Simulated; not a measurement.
The nuclear charge of the plutonium ion Pu+ is varied continuously with 93 electrons held in [Rn] 5f6 7s1. Calculated with a radial shooting solver on a logarithmic mesh with Libxc functionals: Dirac Kohn-Sham, PBE, spin-unpolarised, spherical densities, point nucleus; open shells fill j = l - 1/2 first. By the Hellmann-Feynman theorem dE/dZ = E(electron-nucleus)/Z, the electronic potential at the nucleus.

| Z | E (hartree) | E(electron-nucleus)/Z (hartree) | HOMO | e(HOMO) (eV) | <r> HOMO (bohr) |
|---|---|---|---|---|---|
| 93.5 | -29283.6855 | -812.493 | 5f5/2 | -2.948 | 1.540 |
| 93.75 | -29487.3032 | -816.449 | 5f5/2 | -5.421 | 1.462 |
| 94 | -29691.9109 | -820.414 | 5f5/2 | -8.198 | 1.404 |
| 94.25 | -29897.5112 | -824.391 | 7s1/2 | -10.634 | 3.654 |
| 94.5 | -30104.1074 | -828.381 | 7s1/2 | -12.468 | 3.535 |
| 94.75 | -30311.7029 | -832.385 | 7s1/2 | -14.389 | 3.428 |
| 95 | -30520.3014 | -836.406 | 7s1/2 | -16.391 | 3.329 |

The central difference of E at Z = 94 is -820.416 hartree, to compare with the third column; the second derivative is -15.9 hartree.

Cost: 7 timed runs behind this took 0.29 to 0.32 s of wall time each (median 0.3 s), on one thread (processor not recorded).
